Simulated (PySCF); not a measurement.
Compound: C6H8NOSi (doublet state).
SMILES with atom numbers: `[H]/[N:8]=[CH:7]\[c:6]1[cH:5][cH:4][c:3]([SiH:2][CH3:1])[o:9]1` (hydrogens: H10, H11, H12 on C1; H13 on Si2; H14 on C4; H15 on C5; H16 on C7; H17 on N8)

Cartesian coordinates in Å at the GFN2-xTB level; atoms count from 1:
```
atom  x, y, z in Å
C1    -3.5646   -0.2131    0.1325
Si2   -1.9439   -1.1493    0.4055
C3    -0.3909   -0.2490    0.0658
C4    -0.0963    0.8688   -0.7083
C5     1.2884    1.0083   -0.7086
C6     1.7986   -0.0355    0.0490
C7     3.1431   -0.3980    0.3906
N8     4.2223    0.1890    0.0647
O9     0.7700   -0.7973    0.5132
H10   -3.5101    0.4222   -0.7471
H11   -4.3941   -0.9006   -0.0046
H12   -3.8012    0.4203    0.9848
H13   -1.8967   -2.1597    1.4480
H14   -0.8129    1.5035   -1.1896
H15    1.8578    1.7720   -1.2003
H16    3.2395   -1.2880    1.0062
H17    4.0842    1.0183   -0.5118
```

The hyperfine couplings belong to this conformer and change with its torsions.

Method used: UKS B3LYP, pcH-1 on C H N O Si, non-relativistic, mean-field spin-orbit, GIAO (PySCF 2.14.0). One conformer (not necessarily the lowest) at the GFN2-xTB geometry, without solvent, vibrations or thermal averaging. The geometry wasn't refined by DFT: couplings that depend on bond lengths, twists or pyramidal angles can differ widely from those at the functional's own minimum, by a factor of two or more for some ions and for spin on atoms past the first row. No stability test was run, so a lower SCF solution isn't excluded.

**Question.** Break the g tensor into its mass correction, gauge correction and orbital-Zeeman/spin–orbit terms.

**Answer.** 
```tsv
Δg (ppm)	1	2	3
relativistic mass correction	-148	-148	-148
gauge correction	2	43	43
orbital Zeeman/spin–orbit	-39	1332	2488
total	-186	1227	2383
```

So g = 2.00213, 2.00355, 2.00470 and g_iso = 2.00346; the tensor is rhombic: the two nearest values differ by 45 % of g3 − g1. Axes: g2 points within 8° of the C4–H14 bond and g3 points within 6° of the C6–O9 bond.

**Question.** Average each term over the three axes. Which is largest in size?

**Answer.** The orbital-Zeeman/spin–orbit term 1260, the mass correction -148 and the gauge correction 29 ppm, for a total of 1141 ppm. The orbital-Zeeman/spin–orbit term is the largest in size. The mass correction is the same along every axis, so the anisotropy comes from the other two: their spans along these axes are 42 (gauge) and 2528 ppm (orbital Zeeman/spin–orbit).

**Question.** What are the electron Larmor frequencies g μB B/h along the three axes at 340 mT?

**Answer.** 9.5276, 9.5343, 9.5398 GHz for g1, g2 and g3, a range of 12.2 MHz.

**Question.** What effective moment and Curie constant follow for a powder?

**Answer.** With the mean of g² = 4.0139 and S(S+1) = 0.75: μ_eff = √(⟨g²⟩S(S+1)) = 1.735 μB and χT = 0.12505·⟨g²⟩·S(S+1) = 0.376 cm³ K/mol (cgs; spin-Hamiltonian part alone).

**Question.** In a frozen sample, at which fields do the three g values resonate at 9.5, 34, 94 and 263 GHz (hyperfine left aside), and which band first spreads them over more than twice a line width of 1.0 mT?

**Answer.** 
| band | GHz | B(g3) mT | B(g2) mT | B(g1) mT | spread mT |
| --- | --- | --- | --- | --- | --- |
| X | 9.5 | 338.58 | 338.78 | 339.02 | 0.43 |
| Q | 34.0 | 1211.76 | 1212.46 | 1213.32 | 1.55 |
| W | 94.0 | 3350.17 | 3352.10 | 3354.47 | 4.30 |
| J | 263.0 | 9373.34 | 9378.75 | 9385.37 | 12.03 |

The spread grows in proportion to the frequency. W band is the first where it exceeds 2.0 mT.

The largest Mulliken spin populations are on Si2 (+0.87), C4 (+0.15), C6 (+0.15) and C3 (-0.13). The positive populations add up to 1.32 and the negative ones to -0.32, together 2S = 1. The angles at Si2 add up to 352.3°, so it is slightly pyramidal.

The HOMO–LUMO gaps are 3.32 eV among the α and 4.12 eV among the β orbitals.

Run time: the PySCF run behind this (17 atoms in its input) took 2.3 min of wall time on one thread of Arm Neoverse V2, with a peak memory of 1.1 GiB. The host was shared, so the time is rough.
